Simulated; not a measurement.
Species: Co+. Configuration: [Ne] 3s2 3p5 3d8 4s1 (not the ground configuration). Method: Dirac Kohn-Sham, RPBE, spin-unpolarised, spherical densities, finite nucleus; open shells fill j = l - 1/2 first; Fermi nuclear charge, rms radius 3.7875 fm; computed with a radial shooting solver on a logarithmic mesh with Libxc functionals.

Unscreened Slater integrals over Kohn-Sham orbitals (cm^-1). Large and small components are both included. Empty in this configuration: 4p1/2.

| integral | value |
|---|---|
| F0(4s1/2,4s1/2) | 75523 |
| F0(4s1/2,3d5/2) | 95523 |
| G2(4s1/2,3d5/2) | 11820 |
| F0(4s1/2,3d3/2) | 95587 |
| G2(4s1/2,3d3/2) | 11686 |
| F0(4s1/2,3p3/2) | 97788 |
| G1(4s1/2,3p3/2) | 5614.7 |
| F0(4s1/2,4p1/2) | 65410 |
| G1(4s1/2,4p1/2) | 41524 |
| F0(3d5/2,3d5/2) | 199100 |
| F2(3d5/2,3d5/2) | 90480 |
| F4(3d5/2,3d5/2) | 55989 |
| F0(3d5/2,3d3/2) | 199650 |
| F2(3d5/2,3d3/2) | 90738 |
| G2(3d5/2,3d3/2) | 90663 |
| G4(3d5/2,3d3/2) | 56108 |
| F0(3d5/2,3p3/2) | 218250 |
| F2(3d5/2,3p3/2) | 101880 |
| G1(3d5/2,3p3/2) | 126130 |
| G3(3d5/2,3p3/2) | 76143 |
| F0(3d5/2,4p1/2) | 76356 |
| G3(3d5/2,4p1/2) | 5555.9 |
| F0(3d3/2,3d3/2) | 200200 |
| F2(3d3/2,3d3/2) | 91001 |
| F0(3d3/2,3p3/2) | 218900 |
| F2(3d3/2,3p3/2) | 102220 |
| G1(3d3/2,3p3/2) | 126500 |
| G3(3d3/2,3p3/2) | 76379 |
| F0(3d3/2,4p1/2) | 76391 |
| G1(3d3/2,4p1/2) | 6932.6 |
| F0(3p3/2,3p3/2) | 242860 |
| F2(3p3/2,3p3/2) | 121320 |
| F0(3p3/2,4p1/2) | 77560 |
| G2(3p3/2,4p1/2) | 3075.5 |
| F0(4p1/2,4p1/2) | 58726 |

The run behind this took 0.14 s (wall time) on one thread (processor not recorded).
